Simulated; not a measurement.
Ligand exchange: GeH3(CH3) + CH4S → GeH2(CH3)(SH) + CH4

Species: GeH3(CH3) (methyl germane), singlet; CH4S (methanethiol) `CS`, singlet; GeH2(CH3)(SH), singlet; CH4 (methane) `C`, singlet. The partners trade H for SH: Ge–H and C–SH bonds give way to Ge–SH and C–H.

Shapes, held fixed at every level: PBE0-D4/def2-TZVP. Flexible molecules stand in one conformer, not always the lowest. Programs: an electronic-structure code. The zero-point and thermal change to 298 K, harmonic and unscaled (PBE0-D4/def2-TZVP), is +4.7 kJ/mol.

```tsv
level	kind	ΔH(298 K) (kJ/mol)	less CCSD(T)/def2-TZVPP	core time (sum over the molecules)
HF/def2-SVP	Hartree–Fock	-106.0	+0.3	–
BHLYP-D4/def2-TZVPP	global hybrid	-109.1	-2.8	13 s
r2SCAN0-D4/def2-TZVPP	global hybrid	-109.3	-3.0	22 s
wB97M-V/def2-TZVPP	range-separated hybrid	-105.0	+1.3	42 s
wB97X-V/def2-TZVPP	range-separated hybrid	-102.9	+3.4	33 s
B2PLYP/def2-TZVPP	double hybrid	-106.0	+0.3	24 s
CCSD/def2-TZVPP	coupled cluster or CI	-105.5	+0.8	–
CCSD(T)/def2-TZVPP	coupled cluster or CI	-106.3	0.0	84 s
```

The highest level, CCSD(T)/def2-TZVPP, gives ΔH(298 K) = -106.3 kJ/mol; the levels span -109.3 to -102.9. The column of differences is taken from that level and isn't an error. No measured value is set beside it here. Relativity is left out for Ge. Outer-core shells of Ge are correlated, in sets that cover them unevenly. Core time is wall time times threads, on shared x86 and Arm servers, and rough.

Run times: 32 timed runs behind this (inputs of 5 to 9 atoms) took 0.2 to 91 s of wall time each (median 2.6 s), on 2 to 4 threads of AMD EPYC 7R13 or Intel Xeon 6975P-C (where recorded), plus one NVIDIA H100 GPU for one of the runs. Some hosts and some GPUs were shared, and the program was a development build.
